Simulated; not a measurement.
A trace of molecular dynamics of CH2BFN (6 atoms, charge -1, multiplicity 1).

Computed with RKS LDA/def2-SVP.

```
ensemble        : NVT, Langevin thermostat
set temperature : 1000 K
friction        : 0.005 /fs
seed            : 67229
```

```
time (fs)     T (K)  potential energy less start (eV)
      0.0       833                             0.000
     16.0       650                             3.948
     32.0      3689                             0.828
     48.0  10129412                            31.124
     64.0   8990261                            32.850
     80.0   7675452                            32.689
     96.0   6516305                            32.636
    112.0   5540848                            32.609
    128.0   4711394                            32.592
    144.0   4030392                            32.581
    160.0   3416464                            32.572
    176.0   2895985                            32.566
    192.0   2470665                            32.561
    208.0   2109669                            32.557
    224.0   1791742                            32.554
    240.0   1530034                            32.551
    256.0   1314784                            32.549
    272.0   1117782                            32.547
    288.0    957323                            32.546
    304.0    817312                            32.544
    320.0    693491                            32.543
    336.0    585791                            32.542
    352.0    493757                            32.541
    368.0    420925                            32.540
    384.0    362740                            32.540
    400.0    308108                            32.539
```

Question: Can this run be trusted? Judge the integration.

Answer: The temperature shot up to 1.1e+07 K, far beyond the bath's, so the integration failed: the time step of 4 fs is too long for the fastest motions that this run met, and the later frames carry no physical meaning.

Time of the run: 5.6 min on 1 CPU thread of a shared host.
